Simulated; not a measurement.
Reaction (redistribution): `CB/C=C/[SiH3]` + `BCS` → `BCBC` + `[SiH3]/C=C\S`

Computed with an electronic-structure code on PBE0-D4/def2-TZVP structures; ΔE is electronic, products minus reactants. CCSD(T)/CBS is the MP2 limit (def2-TZVPP, def2-QZVPP) plus CCSD(T) − MP2 in def2-TZVPP, frozen cores. Double bonds are as drawn, so ΔE can hold a change between cis and trans. Functionals use def2-TZVPP. One conformer a species, not always the lowest.

CCSD(T)/CBS gives -0.23 eV.

Problem. Another level gave -0.35 eV. Which?
A. PBE-D4/def2-TZVPP
B. PBE0/def2-TZVPP
C. HF/def2-TZVPP
D. B2PLYP/def2-TZVPP

Solution. A. PBE-D4 -0.35, B2PLYP -0.23, PBE0 -0.28, HF/def2-TZVPP -0.04 eV.

Largest T1 diagnostic among the species: 0.013.

In def2-TZVPP, CCSD(T) changes the Hartree–Fock value by −0.19 eV (the triples alone add −0.03 eV) and MP2 changes it by −0.24 eV. The D4 term adds −0.04 eV with B3LYP and −0.02 eV with PBE0; it sums over pairs of atoms, weighted by their polarisabilities, and B3LYP, whose exchange is more repulsive, gets the larger term. From PBE to PBE0 (25 % exact exchange), in def2-TZVPP and without D4, ΔE moves by +0.05 eV.

B3LYP here is the variant with VWN-RPA as its local correlation; programs differ in this.

CCSD(T)/CBS has its own doubt, a few kJ/mol and more with outer-core shells, so smaller differences from it don't rank the levels.

Wall-clock times of runs on species here (8 to 14 atoms): PBE-D4/def2-TZVPP single point (4 runs), 1.9 to 4.2 s each; MP2/def2-QZVPP single point (4 runs), 12 to 55 s each; PBE0-D4/def2-TZVP relaxation (4 runs), 59 to 87 s each; CCSD(T)/def2-TZVPP single point (4 runs), 23 s to 8.6 min each. They ran on 2 to 4 threads of Arm Neoverse V1. The hosts were shared, and the program was a development build.
